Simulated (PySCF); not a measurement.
C₅H₆O₂, SMILES C#C[C@H]1O[C@@H](C)O1.

Geometry: ωB97X-D3(BJ)/def2-SVP. The structure was generated by enumeration; whether it is a known compound was not checked.

Two levels are set side by side: PBE/def2-TZVP (PySCF) and r2SCAN/def2-TZVP (PySCF). Same geometry, gas phase. Differences are taken from unrounded values.

```csv
quantity,r2SCAN,PBE,PBE minus r2SCAN
orbital gap (eV),5.40,4.81,-0.59
highest occupied level (eV),-6.37,-6.05,0.32
lowest empty level (eV),-0.97,-1.24,-0.27
dipole moment (D),0.55,0.53,-0.02
mean polarisability (bohr³),63.2,64.8,1.6
```

Rough cost on one machine, each run with all the roots and properties that it gave: r2SCAN against PBE about 3 times.
